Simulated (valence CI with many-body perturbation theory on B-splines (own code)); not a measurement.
**Lr⁷¹⁺: electric-dipole lines**

Method: valence CI with perturbative core correlation (CI+MBPT): four valence electrons over a frozen Dirac-Fock core [Ar] 3d10, radial functions for each j: 11 s, 11 p, 10 d, 8 f, 5 g, 2 h, with the one-electron correlation potential Σ1, the two-electron term Σ2, the three-electron term Σ3, Breit, model QED; selected CI, second order for the rest, scaled by the run's own slope (own B-spline code, finite nucleus).

No measured spectrum was set against this ion. As an estimate, large intervals hold to a few tenths of a per cent, small ones and those within an open d or f shell to about a per cent. Among the levels kept, up to 620 cm⁻¹ of a level comes from second order outside the variational space, and about a tenth of that is noise between levels of different J, which matters for small intervals.

Lines 1 to 50 of 581 in falling wavelength, among levels below 2152.5 eV, chosen from the strongest by gf and those to the six lowest levels. Wavelengths and rates use the calculated energies. Electric multipoles are in the length gauge, E1 and E2 with the static RPA response of the core. Weak lines are less certain than strong ones. Lines between different terms over intervals too small for the method are left out, as are lines whose strength nearly cancels. Where a level lies close to another of its J and parity, the split of strength between their lines is uncertain. The highest levels of a list are the least certain.

Levels are named by their leading jj configuration (3d3/2^4 stands for four electrons in 3d with j = 3/2), which in mixed levels can hold well under half, so a name can repeat and another be missing. Letters in brackets count levels of one name in rising energy.

```tsv
λ vac (Å)	Upper	Lower	A (s⁻¹)	S (a.u.) with core polarisation	S without
82.60	(4s 4p1/2 4d3/2^2) J=3	(4s^2 4d3/2^2) J=2	2.50e+10	4.86e-02	5.11e-02
77.67	(4s 4p1/2^2 4d3/2) J=2	(4s^2 4p1/2 4d3/2) J=1	2.71e+10	3.14e-02	3.30e-02
77.40	(4s 4p1/2 4p3/2 4d3/2) J=4	(4s^2 4p3/2 4d3/2) J=3	3.05e+10	6.29e-02	6.61e-02
76.93	(4s 4p1/2 4d3/2 4d5/2) J=5	(4s^2 4d3/2 4d5/2) J=4	3.40e+10	8.40e-02	8.82e-02
76.28	(4p1/2^2 4p3/2 4d3/2) J=3	(4s 4p1/2 4p3/2 4d3/2) J=2 [d]	1.98e+10	3.04e-02	3.19e-02
75.14	(4s 4p1/2 4p3/2 4f5/2) J=4 [b]	(4s^2 4p3/2 4f5/2) J=3	1.69e+10	3.18e-02	3.34e-02
74.73	(4s 4p1/2 4p3/2 4f5/2) J=5	(4s^2 4p3/2 4f5/2) J=4	3.73e+10	8.46e-02	8.89e-02
72.39	(4s 4p1/2 4d5/2^2) J=5	(4s^2 4d5/2^2) J=4	4.51e+10	9.29e-02	9.76e-02
71.87	(4s 4p1/2 4p3/2 4f7/2) J=6	(4s^2 4p3/2 4f7/2) J=5	5.13e+10	1.22e-01	1.28e-01
71.55	(4s 4p1/2 4d3/2 4d5/2) J=3 [d]	(4s^2 4d3/2 4d5/2) J=2	2.21e+10	2.80e-02	2.94e-02
71.51	(4s 4p1/2 4p3/2 4d3/2) J=2 [b]	(4s^2 4p3/2 4d3/2) J=2	3.14e+10	2.84e-02	2.98e-02
71.34	(4s 4p1/2 4p3/2 4d5/2) J=5	(4s^2 4p3/2 4d5/2) J=4	4.20e+10	8.27e-02	8.70e-02
70.92	(4s 4p1/2 4p3/2 4f7/2) J=5 [b]	(4s^2 4p3/2 4f7/2) J=4	4.49e+10	8.69e-02	9.12e-02
70.67	(4s 4p1/2 4d5/2^2) J=3 [a]	(4s^2 4d5/2^2) J=2	4.81e+10	5.87e-02	6.16e-02
70.49	(4s 4p1/2^2 4p3/2) J=2	(4s^2 4p1/2 4p3/2) J=2	3.60e+10	3.11e-02	3.27e-02
70.30	(4s 4p1/2 4p3/2 4f5/2) J=4 [a]	(4s^2 4d3/2 4d5/2) J=4	2.02e+10	3.12e-02	3.28e-02
70.30	(4s 4p1/2 4p3/2 4f7/2) J=4 [b]	(4s^2 4p3/2 4f7/2) J=3	3.41e+10	5.26e-02	5.52e-02
70.24	(4p1/2 4p3/2^3) J=2	(4s 4p3/2^3) J=1	3.10e+10	2.65e-02	2.79e-02
70.04	(4s 4p1/2 4p3/2^2) J=3	(4s^2 4p3/2^2) J=2	4.10e+10	4.87e-02	5.12e-02
70.02	(4s 4p1/2 4p3/2 4d5/2) J=4 [c]	(4s^2 4p3/2 4d5/2) J=3	3.07e+10	4.68e-02	4.92e-02
69.93	(4s 4p1/2^2 4f5/2) J=3	(4s^2 4p1/2 4f5/2) J=2	5.34e+10	6.31e-02	6.62e-02
69.88	(4p1/2^2 4p3/2 4d5/2) J=4	(4s 4p1/2 4p3/2 4d5/2) J=3 [c]	3.03e+10	4.59e-02	4.83e-02
69.61	(4s 4p1/2^2 4d5/2) J=3	(4s^2 4p1/2 4d5/2) J=3	3.67e+10	4.27e-02	4.49e-02
69.50	(4p1/2^2 4p3/2 4d5/2) J=3	(4s 4p1/2 4p3/2 4d5/2) J=2 [d]	3.39e+10	3.93e-02	4.13e-02
69.01	(4s 4p1/2 4p3/2 4f5/2) J=3 [a]	(4s^2 4p3/2 4f5/2) J=3	2.94e+10	3.34e-02	3.51e-02
68.82	(4s 4p1/2^2 4d5/2) J=3	(4s^2 4p1/2 4d5/2) J=2	5.05e+10	5.69e-02	5.98e-02
68.76	(4s 4p1/2 4p3/2 4f5/2) J=4 [c]	(4s^2 4p3/2 4f5/2) J=4	3.12e+10	4.50e-02	4.73e-02
68.67	(4s 4p1/2 4p3/2 4f7/2) J=3 [b]	(4s^2 4p3/2 4f7/2) J=3	3.54e+10	3.97e-02	4.17e-02
68.59	(4s 4p1/2 4p3/2 4d5/2) J=3 [b]	(4s^2 4p3/2 4d5/2) J=2	3.22e+10	3.59e-02	3.77e-02
68.55	(4s 4p1/2 4d3/2^2) J=2 [b]	(4s^2 4d3/2^2) J=2	3.82e+10	3.04e-02	3.19e-02
68.52	(4p1/2^2 4p3/2^2) J=2	(4s 4p1/2 4p3/2^2) J=2 [b]	3.53e+10	2.80e-02	2.95e-02
68.43	(4p1/2^2 4p3/2 4d5/2) J=3	(4s 4p1/2 4p3/2 4d5/2) J=3 [d]	3.95e+10	4.37e-02	4.60e-02
68.37	(4s 4p1/2^2 4f7/2) J=4	(4s^2 4p1/2 4f7/2) J=4	4.16e+10	5.91e-02	6.20e-02
68.33	(4s 4p1/2 4p3/2 4d3/2) J=3 [c]	(4s^2 4p3/2 4d3/2) J=3	5.47e+10	6.03e-02	6.33e-02
68.15	(4s 4p1/2^2 4f7/2) J=4	(4s^2 4p1/2 4f7/2) J=3	7.22e+10	1.01e-01	1.06e-01
68.10	(4s 4p1/2 4p3/2 4f5/2) J=3 [b]	(4s^2 4p3/2 4f5/2) J=2	3.20e+10	3.49e-02	3.66e-02
67.99	(4s 4p1/2^2 4p3/2) J=2	(4s^2 4p1/2 4p3/2) J=1	4.00e+10	3.11e-02	3.26e-02
67.69	(4s 4p1/2 4d5/2^2) J=2 [b]	(4s^2 4d5/2^2) J=2	5.25e+10	4.02e-02	4.22e-02
67.28	(4p1/2^2 4p3/2 4d5/2) J=4	(4s 4p1/2 4p3/2 4d5/2) J=4 [b]	2.53e+10	3.43e-02	3.60e-02
67.25	(4p1/2^2 4p3/2 4d3/2) J=2	(4s 4p1/2 4p3/2 4d3/2) J=2 [b]	4.43e+10	3.32e-02	3.49e-02
67.24	(4s 4p1/2^2 4d3/2) J=1	(4s^2 4p1/2 4d3/2) J=2	8.13e+10	3.66e-02	3.84e-02
67.15	(4p1/2^2 4p3/2 4d3/2) J=1	(4s 4p1/2 4p3/2 4d3/2) J=1 [c]	6.31e+10	2.83e-02	2.97e-02
67.07	(4s 4p1/2 4p3/2 4d5/2) J=2 [c]	(4s^2 4p3/2 4d5/2) J=1	5.23e+10	3.89e-02	4.09e-02
67.03	(4s 4p1/2 4d5/2^2) J=1 [a]	(4s^2 4d5/2^2) J=2	5.72e+10	2.55e-02	2.68e-02
66.81	(4s 4p1/2^2 4f5/2) J=2	(4s^2 4p1/2 4f5/2) J=3	8.30e+10	6.11e-02	6.41e-02
66.81	(4s 4p1/2 4p3/2 4f7/2) J=2 [c]	(4s^2 4p3/2 4f7/2) J=2	3.53e+10	2.60e-02	2.73e-02
66.72	(4s 4p1/2 4d5/2^2) J=4 [b]	(4s^2 4d5/2^2) J=4	4.77e+10	6.30e-02	6.62e-02
66.72	(4p1/2^2 4p3/2 4d3/2) J=3	(4s 4p1/2 4p3/2 4d3/2) J=3 [c]	6.74e+10	6.91e-02	7.26e-02
66.40	(4s 4p1/2 4p3/2 4d5/2) J=2 [b]	(4s^2 4p3/2 4d5/2) J=2	4.35e+10	3.14e-02	3.30e-02
66.10	(4s 4p1/2^2 4f7/2) J=3	(4s^2 4p1/2 4f7/2) J=4	8.29e+10	8.27e-02	8.68e-02
```

A run of the calculation behind this took 2.3 min (wall time) on one thread of Arm Neoverse V2. The host was shared with other jobs, which can slow a run.
